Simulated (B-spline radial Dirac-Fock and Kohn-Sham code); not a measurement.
**Two-hole binding energies of Cf⁺**

System: Cf⁺ in the configuration [Rn] 5f11 (an excited configuration).

Level of theory: Dirac-Fock energy differences between relaxed states, corrected for Breit and QED terms; an atomic code on a B-spline grid. U is the two-hole binding energy less the two single-hole energies, the effective repulsion of the holes after relaxation. Each two-hole energy is an average over J within one jj subconfiguration.

```
          holes  E(a) (eV)  E(b) (eV)  E(ab) (eV)  U (eV)
           1s⁻²   134940.0   134940.0           ?       ?
   1s⁻¹ 2p1/2⁻¹   134940.0    25112.2    160765.2   713.0
   1s⁻¹ 2p3/2⁻¹   134940.0    19909.9    155331.8   481.9
           2s⁻²    26023.8    26023.8     52403.2   355.5
        2p1/2⁻²    25112.2    25112.2     50705.7   481.3
   2s⁻¹ 2p3/2⁻¹    26023.8    19909.9     46230.3   296.6
2p1/2⁻¹ 2p3/2⁻¹    25112.2    19909.9     45388.1   366.0
2p1/2⁻¹ 3d3/2⁻¹    25112.2     4490.0     29748.6   146.4
   2p3/2⁻¹ 3s⁻¹    19909.9     6772.3     26818.4   136.2
2p3/2⁻¹ 3p1/2⁻¹    19909.9     6358.3     26419.3   151.1
2p3/2⁻¹ 3d3/2⁻¹    19909.9     4490.0     24547.9   147.9
        3d3/2⁻²     4490.0     4490.0      9087.7   107.6
        4d3/2⁻²      999.9      999.9      2035.9    36.0
4d3/2⁻¹ 4d5/2⁻¹      999.9      940.1      1976.2    36.2
```

**Question.** Give the missing two-hole energy and U.

**Answer.** E(ab) = 272169.3 eV and U = 2289.3 eV.

Values without a named source are computed, but for edge energies of neutral atoms, which are taken from tables.
